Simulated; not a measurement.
Ideal-gas functions of `[OH][AlH][CH2]F` at 800 K and 1 bar, from a frequency run at PBE0-D4/def2-TZVP.

Molar mass 78.02 g/mol, point group Cs (symmetry number 1), electronic degeneracy 1, moments of inertia 23.397, 192.02, 212.321 u Å². Harmonic wavenumbers (cm⁻¹, unscaled): 46, 137, 265, 341, 441, 564, 633, 662, 687, 867, 1035, 1236, 1274, 1453, 1940, 3025, 3070, 3964.

Use S(trans) = R[1.5 ln M + 2.5 ln T − 1.1517]; rotational temperatures θ = 24.2544 K / I; S(rot) = R[ln(√π/σ · √(T³/θAθBθC)) + 1.5]; for each mode x = 1.438777 ν̃/T, S = R[x/(eˣ − 1) − ln(1 − e⁻ˣ)] and H = RT x/(eˣ − 1); 1 cm⁻¹ = 0.0119627 kJ/mol; R = 8.31446 J/(mol·K).

**Question.** By hand: the entropy, in J/(mol·K).

**Answer.** Translation 183.7. Rotation: θ = 1.0366, 0.1263, 0.1142 K, giving 118.1. Vibration, mode by mode: 29.04, 19.98, 14.55, 12.51, 10.46, 8.54, 7.67, 7.34, 7.07, 5.42, 4.25, 3.20, 3.03, 2.35, 1.17, 0.23, 0.22, 0.05, in all 137.1. Electronic 0.0. Sum 438.9 J/(mol·K).

**Question.** By hand: H − E and G − E in kJ/mol, counted from the electronic energy.

**Answer.** Zero-point energy ½ × 21640 × 0.0119627 = 129.4; thermal vibration 51.9; translation, rotation and pV give 4 RT = 26.6. H − E = 207.9 kJ/mol, and G − E = 207.9 − 800 × 438.9/1000 = -143.2 kJ/mol.

Vibration gives 31 % of the entropy, 49.0 J/(mol·K) of it from the modes under 150 cm⁻¹: soft modes count most, and the harmonic formula is weakest for them. The sum counts one conformer and one mirror image; others add a mixing term.

Wall-clock times of runs on this molecule (8 atoms): PBE0-D4/def2-TZVP relaxation, 96 s; PBE0-D4/def2-TZVP vibrational analysis, 99 s. They ran on 2 threads of Arm Neoverse V1. The hosts were shared, and the program was a development build.
